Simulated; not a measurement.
# Molecular dynamics of BrClH4Sn

Input:

```yaml
crystal:
  periodic: [false, false, false]
  atoms:
    - { symbol: Sn, position_ang: [0.203398, 0.139534, -0.125085] }
    - { symbol: H, position_ang: [-0.378131, 0.169586, 1.764626] }
    - { symbol: Cl, position_ang: [2.347063, -0.161365, -1.080177] }
    - { symbol: H, position_ang: [-0.716989, 1.376161, -0.84998] }
    - { symbol: H, position_ang: [-0.394045, -1.47519, -0.208017] }
    - { symbol: Br, position_ang: [1.434858, 2.165199, 1.711274] }
    - { symbol: H, position_ang: [0.211845, 0.914275, 1.972359] }
basis:
  gaussian: { orbitals: def2-SVP }
hamiltonian:
  xc: b3lyp
  dispersion: d4
md:
  timestep: 0.5
  n_steps: 200
  ensemble: nve
  temperature: 300.0
  initial_velocities: maxwell_boltzmann
  seed: 5358
```

Command:

```bash
$ dft run input.yaml --threads 2 --pin off --max-ram 3072MiB --backend cpu --events-out ev --progress --plain --runs-dir out
```

It starts at the highest image of a converged band. Of that band: Neighbouring images differ by up to 1.5 eV, so the band resolves the path poorly. A vibrational analysis at the climbing image gives one clearly imaginary mode, 1034i cm⁻¹: a first-order saddle point.

Output, in part (step lines, the closing report, with atoms numbered from 0):

```
md step     0: t =     0.00 fs  T =   300.0 K  F+E_penalty+E_count = -88455.80090925 eV  E_kin = 0.193890 eV  conserved = -88455.60701925 eV  (24 SCF iters)
[... lines left out ...]
Total energy: -88456.79853478 eV, -3250.7273879817 hartree
Atom 0 at     0.015478    -0.140153    -0.337747 Å, force    -0.033513    -0.816266    -0.332738 eV/Å
Atom 1 at    -0.252491    -1.639967     0.597739 Å, force     0.146021     0.841849    -0.342424 eV/Å
Atom 2 at     2.337647     0.102496    -0.788129 Å, force     0.311745    -0.046958     0.171596 eV/Å
Atom 3 at    -0.445868     1.355622     0.315869 Å, force    -0.252220    -0.077215     0.102100 eV/Å
Atom 4 at    -0.447436    -0.347888    -1.988876 Å, force    -0.289785    -0.037341     0.207697 eV/Å
Atom 5 at     1.680502     2.455053     1.928461 Å, force    -2.355266     0.548343     1.567570 eV/Å
Atom 6 at     2.858315     2.298845     1.311754 Å, force     2.473018    -0.412413    -1.373801 eV/Å
Dipole moment:    -0.371568    -0.013814     0.106027 e Å
```

The steps, from the saved trajectory:

| time (fs) | T (K) | potential energy less start (eV) | conserved less start (meV/atom) |
| --- | --- | --- | --- |
| 0 | 300 | 0.000 | 0.00 |
| 3 | 239 | 0.039 | 0.03 |
| 6 | 174 | 0.081 | 0.03 |
| 9 | 139 | 0.104 | 0.03 |
| 12 | 154 | 0.095 | 0.06 |
| 15 | 363 | -0.040 | 0.03 |
| 18 | 529 | -0.149 | -0.15 |
| 21 | 558 | -0.167 | -0.01 |
| 24 | 736 | -0.282 | -0.06 |
| 27 | 748 | -0.289 | 0.05 |
| 30 | 1120 | -0.531 | -0.18 |
| 33 | 1011 | -0.458 | 0.20 |
| 36 | 1355 | -0.683 | -0.24 |
| 39 | 1120 | -0.530 | 0.05 |
| 42 | 1262 | -0.622 | 0.02 |
| 45 | 1515 | -0.787 | -0.18 |
| 48 | 1450 | -0.744 | -0.09 |
| 51 | 1370 | -0.691 | -0.01 |
| 54 | 1320 | -0.659 | 0.04 |
| 57 | 1544 | -0.805 | -0.22 |
| 60 | 1309 | -0.651 | 0.22 |
| 63 | 1628 | -0.860 | -0.24 |
| 66 | 1276 | -0.630 | 0.11 |
| 69 | 1528 | -0.794 | -0.05 |
| 72 | 1664 | -0.882 | -0.06 |
| 75 | 1706 | -0.910 | -0.17 |
| 78 | 1571 | -0.821 | 0.02 |
| 81 | 1598 | -0.838 | 0.02 |
| 84 | 1808 | -0.976 | -0.21 |
| 87 | 1707 | -0.909 | 0.14 |
| 90 | 1952 | -1.069 | -0.20 |
| 93 | 1579 | -0.826 | 0.13 |
| 96 | 1927 | -1.053 | -0.16 |
| 99 | 1878 | -1.019 | 0.11 |

The run went to its last step. The conserved energy stayed within 0.29 meV per atom of its start (net change 0.17 meV per atom), so the integration is sound. The kinetic energy rose, since the run started high on the potential surface and went downhill. It ends in pieces (BrH + ClH3Sn), so much of that is their flight and rotation, not heat. A run of 0.1 ps of so small a system gives no equilibrium averages. The orbitals stay closed-shell, which can raise the energy where a bond breaks towards radicals; this wasn't checked here.

Between its relaxed ends the band would form Sn1–Br6, H2–H7 and break Sn1–H2, Br6–H7. These pairs go: Sn1–Br6 3.00 → 3.83 Å, H2–H7 0.97 → 5.07 Å, Sn1–H2 1.98 → 1.79 Å, Br6–H7 1.77 → 1.34 Å. In the last frame they stand as before the step (other bonds may differ from the relaxed reactants and products). It ends as BrH + ClH3Sn. Pairs count as bonded within 1.25 times the sum of covalent radii (0.12 Å more for H–H).

Last frame:

```xyz
7
Properties=species:S:1:pos:R:3
Sn 0.015 -0.140 -0.338
H -0.253 -1.640 0.598
Cl 2.338 0.102 -0.788
H -0.446 1.356 0.316
H -0.447 -0.348 -1.989
Br 1.681 2.455 1.929
H 2.858 2.299 1.312
```

The run took 8.1 min on 2 threads of Arm Neoverse V2, with other jobs on the host, peak memory 0.23 GiB.
